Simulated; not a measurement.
The numbers below are computed, except where a source is named.
Ionisation of the fermium ion Fm+, [Rn] 5f12 7s1, to Fm2+, [Rn] 5f12, under several functionals. Dirac Kohn-Sham, spin-unpolarised, spherical densities, finite nucleus; open shells fill j = l - 1/2 first; a radial shooting solver on a logarithmic mesh with Libxc functionals.

| functional | E(Fm+) (hartree) | Exc (hartree) | IE (eV) | -e(HOMO) (eV) | <r> HOMO (bohr) | IE error (eV) |
|---|---|---|---|---|---|---|
| HCTH/407 | -34897.8930 | -578.2067 | 12.732 | 9.517 | 3.574 | +0.332 |
| LDA (Slater exchange, VWN5 correlation) | -34864.1347 | -543.7818 | 12.875 | 9.869 | 3.459 | +0.475 |
| PBEsol | -34872.8287 | -552.5495 | 12.523 | 9.550 | 3.484 | +0.123 |
| exchange-only PBE | -34874.6189 | -554.3389 | 12.203 | 9.051 | 3.575 | -0.197 |

NIST Atomic Spectra Database: 12.4 eV (semi-empirical). Closest: PBEsol. The Delta-SCF values span 0.67 eV, the total energies 33.76 hartree. The highest occupied level is 7s1/2. Spin polarisation and multiplet splitting are left out, so open shells lie too high by an amount that depends on their filling.

Beside tabulated values, note that spin-unpolarised runs miss the spin-polarisation part of the exchange energy of open shells.

Timing: 8 timed runs behind this took 0.22 to 0.23 s of wall time each (median 0.22 s), on one thread (processor not recorded).
